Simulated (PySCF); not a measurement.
C4H11NSi, SMILES C/C=C/[Si@H](C)N.

Coordinates come from a B3LYP-D3(BJ)/def2-SVP optimisation. The structure was generated by enumeration; whether it is a known compound was not checked. The values are those of a single conformer.

Two levels are set side by side: PBE/def2-TZVP (PySCF) and M06-2X/def2-TZVP (PySCF). Same geometry, gas phase. Differences are taken from unrounded values.

```tsv
quantity	M06-2X
orbital gap (eV)	9.31
highest occupied level (eV)	-8.42
lowest empty level (eV)	0.89
dipole moment (D)	1.52
mean polarisability (bohr³)	83.0
```

Task: What does PBE give, and how far is it from M06-2X? (An estimate is asked for; the answer gives what the named calculation found.)

Result: 
```tsv
quantity	PBE	PBE minus M06-2X
orbital gap (eV)	4.77	-4.53
highest occupied level (eV)	-5.73	2.69
lowest empty level (eV)	-0.95	-1.84
dipole moment (D)	1.54	0.01
mean polarisability (bohr³)	87.5	4.4
```

PBE's occupied levels lie high since its potential decays too fast outside the molecule; exact exchange lowers them and widens the gap. PBE's more diffuse valence density responds more strongly to a field. Differences between two approximate levels are no errors against the true value.

Rough cost on one machine, each run with all the roots and properties that it gave: M06-2X against PBE about 4 times.
